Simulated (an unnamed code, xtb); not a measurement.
One start, two levels: [TiH(OH)4]−, start shape: square pyramidal, O at the apex, trans H/O, O/O.

```xyz
10

Ti     0.2526    -0.0559    -0.1567
O      0.9876     1.5023     1.4833
H      1.1607     1.1239     2.3597
O     -0.0231     1.3318    -2.0688
H      0.1855     2.2687    -1.9289
O     -2.1096     0.0210     0.1116
H     -2.6089    -0.5605    -0.4829
O      0.2225    -2.0916     1.0734
H     -0.0580    -2.8712     0.5691
H      1.9907    -0.6685    -0.9600
```
Charge -1, spin multiplicity 1.

With GFN2-xTB as run in xtb the first stationary point (minimum) lies 89.4 kcal/mol below the start; the intended bonds are there, in a shape that is square pyramidal, H at the apex, trans O/O, O/O; point group C4.

### Question
What does B3LYP (VWN5)-D3(BJ)/def2-TZVPD, restricted (unnamed code) give from the same start?

### Answer
The same connectivity: the first stationary point (minimum) lies 134.3 kcal/mol below the start; the intended bonds are there, in a shape that is distorted trigonal bipyramidal, trans O/O; point group C2.
Bonds (Å): Ti1–O2 1.889, Ti1–O4 1.913, Ti1–O6 1.889, Ti1–O8 1.913, Ti1–H10 1.777, O2–H3 0.964, O4–H5 0.959, O6–H7 0.964, O8–H9 0.959; angles (°): O2–Ti1–O4 96.7, O2–Ti1–O6 117.9, O2–Ti1–O8 92.7, O2–Ti1–H10 121.1, O4–Ti1–O6 92.7, O4–Ti1–O8 161.9, O4–Ti1–H10 81.0, O6–Ti1–O8 96.7, O6–Ti1–H10 121.1, O8–Ti1–H10 81.0, Ti1–O2–H3 107.9, Ti1–O4–H5 116.4, Ti1–O6–H7 107.9, Ti1–O8–H9 116.4. B3LYP (VWN5)-D3(BJ): Another start of this set ends 0.16 kcal/mol lower at this level (distorted trigonal bipyramidal, trans O/O; that end against this one: another conformation or arrangement; Cs). Bonds are judged by distance (1.2 times the sum of covalent radii, 1.32 for bridging hydrogen, 1.5 where pieces are held stiffly; atoms across a flat four-ring of two O, N, S or halogen bridges, and doubly bridged s-block atoms, are not joined).
